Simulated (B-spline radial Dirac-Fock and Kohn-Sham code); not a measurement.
## The free polonium atom: differential elastic cross section for positrons at 145 keV

The computed values come from a radial B-spline solver: relativistic (Dirac) partial waves in the static field of the Dirac-Fock atom, without polarisation or absorption potentials.

```
θ (°)  dσ/dΩ (a₀²/sr)  Sherman function
    0             920             0.000
  0.5             449             0.000
    1             146             0.000
    2            28.6             0.000
    4            3.72             0.000
    8           0.375             0.001
   12          0.0902             0.001
   16          0.0316             0.002
   24         0.00711             0.004
   32         0.00240             0.007
   45        0.000656             0.012
   60        0.000223             0.018
   75        9.94e-05             0.024
   90        5.32e-05             0.027
  105        3.27e-05             0.029
  120        2.24e-05             0.028
  135        1.70e-05             0.024
  150        1.40e-05             0.018
  165        1.25e-05             0.009
  180        1.20e-05             0.000
```

The total elastic cross section is 0.706 a₀², the first transport cross section 0.00215 a₀² and the second, weighted with (3/2) sin²θ, 0.00548 a₀². The mean deflection is ⟨1 − cos θ⟩ = 0.00305, and 0.023 % of the collisions scatter beyond 90°.

Phase shifts modulo π (rad) for κ = −1 to −5: -0.121, 0.565, 0.954, 1.220, 1.419.
